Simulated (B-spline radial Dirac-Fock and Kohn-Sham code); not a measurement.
# Satellites and hypersatellites of the K lines of Th⁶⁵⁺

System: Th⁶⁵⁺, [Ar] 3d7.

The computed values come from a radial finite-basis atomic code: multi-electron Dirac-Fock with separately optimised hole states, Breit and Lamb-shift corrections added in first order. Each two-hole energy is an average over J within one jj subconfiguration, not an observable level; in light atoms, where LS coupling holds, the j-resolved values are not observed lines, and for a K spectator the Kα1 hypersatellite is nearly forbidden. Correlation energy is missing from these numbers.

Lines without a spectator: Kα2 (K-L2) 90053.1 eV, Kα1 (K-L3) 93478.0 eV, Kβ3 (K-M2) 105302.5 eV, Kβ1 (K-M3) 106156.9 eV. Shifts in eV with one spectator hole (a dash: not computed, or left out as unreliable):

| spectator hole | Kα2 | Kα1 | Kβ3 | Kβ1 |
| --- | --- | --- | --- | --- |
| K (1s) | +1350.5 | +1512.1 | +1774.6 | +1816.2 |
| L2 (2p1/2) | +192.4 | +276.4 | – | +488.8 |
| L3 (2p3/2) | +114.8 | +138.6 | +316.0 | – |
| M2 (3p1/2) | – | +53.4 | +96.8 | +115.0 |
| M3 (3p3/2) | +23.15 | – | +73.4 | +78.0 |
